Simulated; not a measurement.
Species: TeCl, net charge 1, closed-shell singlet state (an excited state: like the valence-isoelectronic O2 and SO, this ion has a triplet ground state). SMILES: Cl[Te+]
Geometry: optimised at B3LYP-D3(BJ)/def2-TZVP.

Quantity: vertical ionisation energy (to the doublet state of charge +2; each state is the SCF solution reached for its spin; the UHF <S^2> is 1.49 for the doublet (pure: 0.75); for the doublet T1 is 0.107; for the singlet the Hartree-Fock reference is unstable and T1 is 0.024), in eV. Conventions: valence correlation only, UHF/UKS for unpaired electrons, spin-orbit terms neglected. Frozen are the shells of the preceding noble gas and the d and f shells that filled before the atom's block. Past Kr the def2 sets carry scalar-relativistic core potentials. CBS(X,Y): correlation extrapolated as X^-3; Hartree-Fock from the larger set.

```tsv
level	program	vertical ionisation energy (eV)
PBE/def2-TZVPD	unnamed code	[?]
r2SCAN/def2-TZVPD	unnamed code	[?]
B3LYP/def2-TZVPD	unnamed code	15.76
PBE0/def2-TZVPD	unnamed code	15.73
MP2/def2-QZVPPD	unnamed code	16.44
CCSD/def2-QZVPPD	unnamed code	15.87
CCSD(T)/CBS(def2-TZVPPD,def2-QZVPPD)	unnamed code	15.98
```

**Question.** Some entries are withheld; supply them.

**Answer.** 
- PBE/def2-TZVPD, vertical ionisation energy (eV): 15.54
- r2SCAN/def2-TZVPD, vertical ionisation energy (eV): 15.60
